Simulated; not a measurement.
`C[B](C)[ZnH]` + `OC(F)F` → `FC(F)[O][ZnH]` + `CBC` at 298.15 K and 1 bar (cleavage of the Zn–B bond).

Program: an electronic-structure code. Geometries: PBE0-D4/def2-TZVP. ΔE: electronic, gas phase. CCSD(T)/CBS is the MP2 limit (def2-TZVPP, def2-QZVPP) plus CCSD(T) − MP2 in def2-TZVPP, frozen cores. Scalar relativity is left out up to krypton. One conformer a species, not always the lowest.

```
        species  CCSD(T)/CBS energy (Eh)  H − E (kJ/mol)  S (J/(mol·K))
 `C[B](C)[ZnH]`              -1883.46486           236.7          361.2
       `OC(F)F`               -314.01610           111.3          274.1
`FC(F)[O][ZnH]`              -2092.41029           105.0          342.8
          `CBC`               -105.11307           238.0          286.3
```

H − E and S are ideal-gas, rigid-rotor, harmonic terms from PBE0-D4/def2-TZVP, for one conformer and one mirror image of each species. 1 Eh = 2625.50 kJ/mol, R = 8.31446 J/(mol·K).

Q: By hand: ΔE, ΔH, ΔS and ΔG.

A: ΔE = (-2092.41029) + (-105.11307) − (-1883.46486) − (-314.01610) = -0.04240 Eh = -111.3 kJ/mol. Δ(H − E) = 105.0 + 238.0 − 236.7 − 111.3 = -5.0, so ΔH = -116.3 kJ/mol. ΔS = 342.8 + 286.3 − 361.2 − 274.1 = -6.2 J/(mol·K). ΔG = -116.3 − 298.15 × (-6.2)/1000 = -114.5 kJ/mol.

Q: By hand: the equilibrium constant, and the temperature at which ΔG would vanish if ΔH and ΔS stayed fixed.

A: log₁₀ K = −ΔG/(RT ln 10) = 20.1. ΔG = 0 at ΔH/ΔS = 18758 K, far beyond where these terms or the molecules hold.

The number of gas molecules stays the same, so ΔS is small and ΔH decides. A doubt of 5 kJ/mol in ΔE shifts log₁₀ K by 0.9 here. Other conformers and mirror images would add mixing entropy, several J/(mol·K) or more a flexible species. Modes under 60 cm⁻¹, often nearly free rotors, make the harmonic entropy too high. These are equilibria of isolated gas molecules and say nothing of rates. Largest T1 diagnostic: 0.015 (customary marks: 0.02 for closed shells, 0.045 for open ones).

Wall-clock times of runs on species here (6 to 11 atoms): PBE0-D4/def2-TZVPP single point (4 runs), 1.4 to 4.7 s each on 2 to 4 threads; MP2/def2-QZVPP single point (2 runs), 7.5 to 23 s each on 2 threads; PBE0-D4/def2-TZVP relaxation (4 runs), 12 to 49 s each on 2 to 4 threads; CCSD(T)/def2-TZVPP single point (2 runs), 18 to 39 s each on 2 threads; PBE0-D4/def2-TZVP vibrational analysis (4 runs), 39 s to 2.5 min each on 2 to 4 threads. They ran on Arm Neoverse N1 or Arm Neoverse V2 (where recorded). Some hosts were shared, and the program was a development build.
